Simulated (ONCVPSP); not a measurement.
## Logarithmic derivatives: Ar, ONCV

argon, optimised norm-conserving Vanderbilt (ONCV), made with ONCVPSP 4.0.1 (PW91, scalar-relativistic). Core [He], reference 2s2 2p6 3s2 3p6. Waves: 2s+3s: rc 0.60 bohr, ncon 4, nbas 9, qcut 16.2 1/bohr, 3 projectors, debl 2.2 Ha; 2p+3p: rc 0.60 bohr, ncon 3, nbas 6, qcut 27.1 1/bohr, 3 projectors, debl 3.8 Ha. Local part: polynomial inside 0.55 bohr (lpopt 3, dvloc0 4 Ha). Core correction: Teter function, fcfact 2.75, rcfact 1.75.

The phase is arctan(r·R′/R) of the radial function R(r), unwrapped; energies in Ha, scanned from -12 to 5 Ha. A pole is an energy at which the radial function vanishes at the test radius. The pseudo phase is shifted by a multiple of π to meet the all-electron one at the reference energy, and phase errors are pseudo minus all-electron; the curves can meet again beyond the range given. Levels narrower than the energy grid can be missing from the lists of poles.

Task: For each channel, where are the poles, and over which energies does the pseudopotential scatter like the atom?

Result:

```csv
channel,radius (bohr),reference energy (Ha),"poles, all-electron","poles, pseudo",unbroken range about the reference energy with phases within 0.05 rad,phase error 1 Ha above the reference energy (rad)
s,0.61,-0.89,-6.29,-6.29,the whole range,+0.000
p,0.61,-0.38,-5.26,-5.26,the whole range,-0.000
```

Phases in the p channel:

```json
{"E (Ha)": "-11.96", "all-electron": "-0.067", "pseudo": "-0.067"}
{"E (Ha)": "-11.08", "all-electron": "-0.448", "pseudo": "-0.448"}
{"E (Ha)": "-10.20", "all-electron": "-0.791", "pseudo": "-0.791"}
{"E (Ha)": "-9.32", "all-electron": "-1.048", "pseudo": "-1.048"}
{"E (Ha)": "-8.44", "all-electron": "-1.229", "pseudo": "-1.229"}
{"E (Ha)": "-7.56", "all-electron": "-1.358", "pseudo": "-1.358"}
{"E (Ha)": "-6.68", "all-electron": "-1.455", "pseudo": "-1.455"}
{"E (Ha)": "-5.80", "all-electron": "-1.531", "pseudo": "-1.531"}
{"E (Ha)": "-4.92", "all-electron": "-1.594", "pseudo": "-1.594"}
{"E (Ha)": "-4.04", "all-electron": "-1.648", "pseudo": "-1.648"}
{"E (Ha)": "-3.16", "all-electron": "-1.696", "pseudo": "-1.696"}
{"E (Ha)": "-2.28", "all-electron": "-1.741", "pseudo": "-1.741"}
{"E (Ha)": "-1.40", "all-electron": "-1.785", "pseudo": "-1.785"}
{"E (Ha)": "-0.52", "all-electron": "-1.829", "pseudo": "-1.829"}
{"E (Ha)": "0.36", "all-electron": "-1.874", "pseudo": "-1.874"}
{"E (Ha)": "1.24", "all-electron": "-1.923", "pseudo": "-1.923"}
{"E (Ha)": "2.12", "all-electron": "-1.976", "pseudo": "-1.976"}
{"E (Ha)": "3.00", "all-electron": "-2.035", "pseudo": "-2.035"}
{"E (Ha)": "3.88", "all-electron": "-2.105", "pseudo": "-2.105"}
{"E (Ha)": "4.76", "all-electron": "-2.187", "pseudo": "-2.187"}
```

Timing: the ONCVPSP run behind this needed 5.8 s of wall time on one thread (processor not recorded).
